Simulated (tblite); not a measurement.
C4H9BrFSi (doublet state).
Atom-mapped SMILES: `[CH3:1][Si@H:2]([CH2:3][Br:4])[CH2:5][CH:6][F:7]` (hydrogens: H8, H9, H10 on C1; H11 on Si2; H12, H13 on C3; H14, H15 on C5; H16 on C6)

Computed with GFN2-xTB (tblite), gas phase: L-BFGS steps from a force-field or distance-geometry start until the largest atomic force falls under 0.01 eV/Å.

Step 45: E = -642.3255 eV
```
atom  x, y, z in Å  |  force x, y, z in eV/Å
C1     -1.1042    1.6226    0.1495   -0.025   0.019   0.003
Si2    -0.2684   -0.0454   -0.2048   -0.073   0.071  -0.040
C3     -1.3858   -1.4901    0.3876    0.030  -0.005   0.009
Br4    -3.2705   -1.1297    0.0126   -0.011   0.043  -0.027
C5      1.3772   -0.1787    0.8436   -0.031   0.023  -0.041
C6      2.5490   -0.0792   -0.0123    0.075  -0.108  -0.091
F7      2.7153    1.0971   -0.6708    0.021  -0.017   0.032
H8     -1.6536    1.5859    1.0893    0.033   0.044  -0.009
H9     -0.3830    2.4348    0.2103   -0.008  -0.067   0.004
H10    -1.8199    1.8849   -0.6272    0.025  -0.068   0.026
H11     0.0021   -0.2498   -1.6349   -0.005  -0.008   0.046
H12    -1.1715   -2.4279   -0.1199    0.055   0.013   0.049
H13    -1.3225   -1.6478    1.4618   -0.042  -0.035  -0.002
H14     1.4132   -1.1095    1.4044    0.029   0.005  -0.031
H15     1.3776    0.6550    1.5450   -0.063   0.012   0.047
H16     2.9373   -0.9131   -0.5781   -0.009   0.079   0.025
```

Step 46: E = -642.3275 eV
```
atom  x, y, z in Å  |  force x, y, z in eV/Å
C1     -1.1018    1.6179    0.1518   -0.018   0.019   0.009
Si2    -0.2679   -0.0467   -0.2065   -0.066   0.035  -0.050
C3     -1.3885   -1.4864    0.3876    0.025  -0.018   0.020
Br4    -3.2717   -1.1302   -0.0020    0.005   0.036  -0.029
C5      1.3764   -0.1767    0.8399   -0.021   0.021  -0.030
C6      2.5495   -0.0778   -0.0150    0.045  -0.096  -0.068
F7      2.7238    1.1076   -0.6558    0.032  -0.064   0.025
H8     -1.6402    1.5806    1.0972    0.012   0.051   0.004
H9     -0.3792    2.4282    0.2056   -0.007  -0.033  -0.004
H10    -1.8242    1.8748   -0.6190    0.005  -0.038   0.016
H11     0.0055   -0.2576   -1.6335   -0.007  -0.004   0.014
H12    -1.1680   -2.4288   -0.1076    0.044   0.006   0.029
H13    -1.3319   -1.6354    1.4631   -0.046  -0.030   0.019
H14     1.4061   -1.1078    1.4001    0.054   0.006  -0.020
H15     1.3771    0.6585    1.5391   -0.060   0.001   0.058
H16     2.9273   -0.9112   -0.5889    0.005   0.108   0.008
```

Q: Estimate the geometry and energy of step 47. (The exact step hangs on the optimiser's Hessian estimate; all steps are aligned on step 46, rigid shifts and turns removed.)

A: E = -642.3288 eV, largest force 0.103 eV/Å
```
atom  x, y, z in Å  |  force x, y, z in eV/Å
C1     -1.1002    1.6158    0.1533   -0.015   0.013   0.013
Si2    -0.2683   -0.0462   -0.2063   -0.038  -0.007  -0.032
C3     -1.3893   -1.4841    0.3882    0.007  -0.022   0.027
Br4    -3.2717   -1.1302   -0.0147    0.029   0.024  -0.026
C5      1.3760   -0.1754    0.8386   -0.004   0.013  -0.013
C6      2.5495   -0.0777   -0.0169   -0.002  -0.061  -0.035
F7      2.7264    1.1131   -0.6474    0.045  -0.076   0.014
H8     -1.6311    1.5809    1.1022   -0.005   0.051   0.021
H9     -0.3763    2.4242    0.2007   -0.004   0.000  -0.014
H10    -1.8271    1.8657   -0.6141   -0.014  -0.004   0.003
H11     0.0092   -0.2622   -1.6299   -0.009  -0.002  -0.020
H12    -1.1626   -2.4285   -0.0996    0.030  -0.003   0.012
H13    -1.3398   -1.6296    1.4643   -0.047  -0.020   0.028
H14     1.4041   -1.1072    1.3979    0.057   0.007  -0.015
H15     1.3768    0.6595    1.5392   -0.051  -0.013   0.044
H16     2.9166   -0.9091   -0.5995    0.021   0.101  -0.006
```

The energy changes by -0.0014 eV. The first-order estimate −F·Δx gives -0.0019 eV and the mean of the old and new forces, exact on a quadratic surface, -0.0014 eV. The step makes an angle of 77° with the force vector and moves no atom by more than 0.015 Å.

The cost below is that of the whole relaxation. Hardware: Arm Neoverse V2, one thread (shared host). Cost: 1.0 s.
